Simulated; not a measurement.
`[CH3][Ga]([SH])[CH2]F` + `C=N` → `C=NCF` + `[CH3][GaH][SH]`  (substitution at a C–Ga bond)

Calculated with an electronic-structure code (gas phase, PBE0-D4/def2-TZVP geometries, no zero-point term in ΔE). CCSD(T)/CBS is the MP2 limit (def2-TZVPP, def2-QZVPP) plus CCSD(T) − MP2 in def2-TZVPP, frozen cores. This one scheme is used for every species. Functionals use def2-TZVPP. B3LYP here is the variant with VWN-RPA as its local correlation; programs differ in this. For Ga outer-core shells are correlated without core-valence functions, which leaves a few kJ/mol of doubt a bond. Scalar relativity is left out up to krypton. One conformer a species, not always the lowest.

`[CH3][Ga]([SH])[CH2]F`:

Cartesian coordinates in Å:
```
C -0.803 -0.745 -1.356
Ga 0.357 -0.082 0.073
S 2.462 -0.746 0.248
C -0.175 1.216 1.486
F -1.507 1.593 1.329
H -1.114 0.087 -1.993
H -1.708 -1.182 -0.927
H -0.304 -1.494 -1.972
H 2.410 -1.554 -0.823
H -0.059 0.786 2.486
H 0.441 2.121 1.448
```

`C=N`:

```xyz
5

C    -0.385   -0.061    0.019
N     0.781   -0.372   -0.345
H    -0.642    0.828    0.607
H    -1.216   -0.712   -0.261
H     1.461    0.316   -0.020
```

`C=NCF`:

```xyz
8

C    -0.308   -0.806    0.979
N     0.638   -0.214    0.394
C     0.382    0.615   -0.720
F    -0.950    0.710   -1.091
H    -0.073   -1.437    1.835
H    -1.353   -0.720    0.675
H     0.934    0.226   -1.581
H     0.730    1.627   -0.491
```

`[CH3][GaH][SH]`:

Cartesian coordinates in Å:
```
C -1.131 -0.268 -0.078
Ga 0.805 -0.381 -0.367
S 2.146 1.096 0.577
H -1.649 -0.203 -1.037
H -1.402 0.597 0.528
H -1.484 -1.172 0.424
H 1.553 -1.450 -1.230
H 1.162 1.781 1.183
```

(1) Is it downhill or uphill in electronic energy at CCSD(T)/CBS, and by how much? (Estimate.)

(2) What do these levels give: ωB97X-V, B3LYP, HF/def2-TZVPP, SCS-MP2/def2-TZVPP, CCSD/def2-TZVPP, CCSD/CBS(def2)? (Best estimate.)

Largest T1 diagnostic among the species: 0.012.

Results:

(1) The program gave: Nearly level: ΔE = -0.01 eV.

(2) The program gave: ωB97X-V -0.10, B3LYP -0.09, HF/def2-TZVPP -0.16, SCS-MP2/def2-TZVPP -0.04, CCSD/def2-TZVPP -0.04, CCSD/CBS(def2) -0.01 eV.

In def2-TZVPP, CCSD(T) changes the Hartree–Fock value by +0.12 eV (the triples alone add +0.00 eV) and MP2 changes it by +0.13 eV.

Wall-clock times of runs on species here (5 to 11 atoms): PBE0-D4/def2-TZVPP single point (4 runs), 0.8 to 3.9 s each on 2 to 4 threads; wB97X-V/def2-TZVPP single point (4 runs), 3 to 9.5 s each on 2 to 4 threads; PBE0-D4/def2-TZVP relaxation (4 runs), 8.5 to 32 s each on 2 to 4 threads; MP2/def2-QZVPP single point (3 runs), 11 to 28 s each on 2 to 4 threads; CCSD(T)/def2-TZVPP single point (4 runs), 2.5 s to 4.8 min each on 2 to 4 threads; PBE0-D4/def2-TZVP vibrational analysis (3 runs), 11 s to 2 min each on 2 threads. The processor was Arm Neoverse V2 (where recorded). Some hosts were shared, so the times are rough. The program was a development build.
